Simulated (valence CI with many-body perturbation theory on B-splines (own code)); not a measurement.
Bh LXIX: calculated level list

Computed by configuration interaction combined with many-body perturbation theory (CI+MBPT): three valence electrons over a frozen Dirac-Fock core [Kr], radial functions for each j: 7 s, 7 p, 8 d, 6 f, 4 g, 1 h, with the one-electron correlation potential Σ1 (screened to all orders), the two-electron term Σ2, the three-electron term Σ3, Breit, model QED; selected single and double excitations, second order for the rest, scaled by the run's own slope (own B-spline code, finite nucleus).

No measured spectrum was set against this ion. As an estimate, large intervals hold to a few tenths of a per cent, small ones and those within an open d or f shell to about a per cent. Excitations out of the core, of the other parity, are not computed and may begin above about 233 eV (a cautious bound); beyond it only levels of the ground parity were kept, without lifetimes.

Levels 1 to 19 of 19, with energies above the lowest level, (4d3/2^3) J=3/2. "Leading %" is the weight of the configuration and term that name the level; weights of strongly mixed levels are sums over their largest components and can fall short. In the jj column 3d3/2^4 stands for four electrons in 3d with j = 3/2.

| No. | Configuration | Term | J | E (× 10³ cm⁻¹) | Leading % | Second component | g | Leading jj |
| --- | --- | --- | --- | --- | --- | --- | --- | --- |
| 1 | 4d³ | ²D | 3/2 | 0.00 | 44 | 37 % 4d³ ⁴F | 0.763 | 4d3/2^3 (100 %) |
| 2 | 4d³ | ⁴F | 5/2 | 980.73 | 77 | 20 % 4d³ ²D | 1.060 | 4d3/2^2 4d5/2 (100 %) |
| 3 | 4d³ | ⁴P | 3/2 | 1008.7 | 38 | 35 % 4d³ ⁴F | 1.145 | 4d3/2^2 4d5/2 (100 %) |
| 4 | 4d³ | ²H | 9/2 | 1034.8 | 51 | 40 % 4d³ ²G | 1.017 | 4d3/2^2 4d5/2 (100 %) |
| 5 | 4d³ | ²G | 7/2 | 1038.9 | 51 | 26 % 4d³ ²F | 1.025 | 4d3/2^2 4d5/2 (100 %) |
| 6 | 4d³ | ⁴P | 1/2 | 1039.0 | 55 | 45 % 4d³ ²P | 1.758 | 4d3/2^2 4d5/2 (100 %) |
| 7 | 4d³ | ²D | 5/2 | 1169.3 | 54 | 25 % 4d³ ²F | 1.190 | 4d3/2^2 4d5/2 (100 %) |
| 8 | 4d³ | ⁴F | 7/2 | 2006.7 | 74 | 24 % 4d³ ²G | 1.141 | 4d3/2 4d5/2^2 (100 %) |
| 9 | 4d³ | ⁴F | 9/2 | 2036.4 | 47 | 39 % 4d³ ²H | 1.124 | 4d3/2 4d5/2^2 (100 %) |
| 10 | 4d³ | ⁴P | 3/2 | 2058.6 | 40 | 36 % 4d³ ²D | 1.085 | 4d3/2 4d5/2^2 (100 %) |
| 11 | 4d³ | ⁴P | 5/2 | 2075.2 | 50 | 29 % 4d³ ²D | 1.340 | 4d3/2 4d5/2^2 (100 %) |
| 12 | 4d³ | ²P | 1/2 | 2075.4 | 55 | 45 % 4d³ ⁴P | 1.557 | 4d3/2 4d5/2^2 (100 %) |
| 13 | 4d³ | ²H | 11/2 | 2085.5 | 100 |  | 1.079 | 4d3/2 4d5/2^2 (100 %) |
| 14 | 4d³ | ²F | 7/2 | 2129.4 | 72 | 25 % 4d³ ²G | 1.069 | 4d3/2 4d5/2^2 (100 %) |
| 15 | 4d³ | ²F | 5/2 | 2133.7 | 47 | 40 % 4d³ ²D | 1.062 | 4d3/2 4d5/2^2 (100 %) |
| 16 | 4d³ | ²D | 3/2 | 2241.2 | 86 | 10 % 4d³ ²P | 0.839 | 4d3/2 4d5/2^2 (100 %) |
| 17 | 4d³ | ²G | 9/2 | 3063.6 | 46 | 44 % 4d³ ⁴F | 1.178 | 4d5/2^3 (100 %) |
| 18 | 4d³ | ²P | 3/2 | 3131.8 | 46 | 35 % 4d³ ²D | 1.175 | 4d5/2^3 (100 %) |
| 19 | 4d³ | ²D | 5/2 | 3183.3 | 56 | 20 % 4d³ ²F | 1.178 | 4d5/2^3 (99 %) |

The ionisation energy to 4d² ³F2 of the next ion comes out as 4980.3 eV (NIST: 4980 ± 50 eV (theoretical)). All 19 levels together are meant to be complete up to 1881.8 × 10³ cm⁻¹.

The run behind this took 28 s of wall time on one thread of Intel Xeon at 2.3 GHz. The host was shared, so the time is rough.
